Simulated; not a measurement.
Two members of one family ([Cu(II)A2B2]), computed with an electronic-structure code in the gas phase. The two geometries come from different levels. HOMO and LUMO are taken over both spins. Binding counts from free atoms in the multiplicity of their measured ground term, without zero-point energy. Names give formal oxidation states. The structures are stationary points that may keep the symmetry of their start.

First: cis-Cu(NH3)2Cl2 (doublet, charge 0, r2SCAN-D4/def2-SVP geometry).

Cartesian coordinates in Å:
```
Cu 0.640 -0.229 0.519
N -1.374 -0.764 0.456
H -1.249 -1.694 0.878
H -1.855 -0.870 -0.439
H -1.983 -0.224 1.073
N 0.557 1.057 -1.119
H 1.324 1.670 -0.811
H -0.272 1.626 -1.292
H 0.836 0.637 -2.008
Cl 2.390 0.965 1.200
Cl 0.987 -2.175 1.543
```

```tsv
level	HOMO (eV)	LUMO (eV)	gap (eV)	binding per atom (eV)
PBE-D4/def2-TZVP	-5.28	-4.43	0.85	3.13
r2SCAN-D4/def2-TZVP	-5.73	-4.32	1.41	3.09
B3LYP-D4/6-31G	-6.38	-2.62	3.75	3.17
PBE0-D4/def2-SVP	-6.57	-2.89	3.67	3.09
PBE0-D4/def2-TZVP	-6.96	-3.17	3.80	3.05
```

Metal–donor distances: 2 × N 2.08 Å, 2 × Cl 2.23 Å.

Second: CuBr2(NCMe)2 (doublet, charge 0, PBE-D4/def2-SVP geometry).

```xyz
15

Cu   -0.2403   -0.8287    0.9507
Br    1.1454   -2.1549    2.3136
N     0.9834    0.7987    0.9272
C     1.8265    1.5180    1.2986
C     2.8919    2.3599    1.8083
H     3.3931    1.8446    2.6541
H     2.4851    3.3262    2.1683
H     3.6418    2.5592    1.0157
Br   -2.2848   -1.4329    1.9487
N    -0.9334   -0.8398   -0.9616
C    -1.6628   -1.0963   -1.8380
C    -2.6203   -1.4430   -2.8718
H    -2.8379   -0.5666   -3.5137
H    -3.5620   -1.7823   -2.3945
H    -2.2257   -2.2621   -3.5057
```

**Question.** Estimate how these quantities change from the first to the second (second minus first).

**Answer.** 
```
              level  Δ HOMO (eV)  Δ LUMO (eV)  Δ gap (eV)  Δ binding per atom (eV)
   PBE-D4/def2-TZVP         0.15        -0.05       -0.20                     1.03
r2SCAN-D4/def2-TZVP         0.38        -0.11       -0.49                     0.95
     B3LYP-D4/6-31G         0.64        -0.65       -1.29                     0.87
   PBE0-D4/def2-SVP         0.66        -0.40       -1.06                     1.00
  PBE0-D4/def2-TZVP         0.78        -0.32       -1.10                     0.97
```

Metal–donor distances: 2 × Br 2.35 Å, 2 × N 2.03 to 2.04 Å.

Wall times: B3LYP-D4/6-31G single point (2 runs, 11 to 15 atoms), 3.4 to 10 s each; PBE0-D4/def2-SVP single point (2 runs, 11 to 15 atoms), 3.9 to 13 s each; PBE-D4/def2-TZVP single point (4 runs, 11 to 15 atoms), 4.5 to 32 s each; r2SCAN-D4/def2-TZVP single point (2 runs, 11 to 15 atoms), 12 to 27 s each; PBE0-D4/def2-TZVP single point (4 runs, 11 to 15 atoms), 11 to 69 s each; PBE-D4/def2-SVP relaxation (15 atoms), 1.9 min; r2SCAN-D4/def2-SVP relaxation (11 atoms), 2.2 min. They ran on 4 threads of Arm Neoverse V2. The times give a sense of scale, and aren't a controlled comparison. The hosts were shared, and the program was a development build.
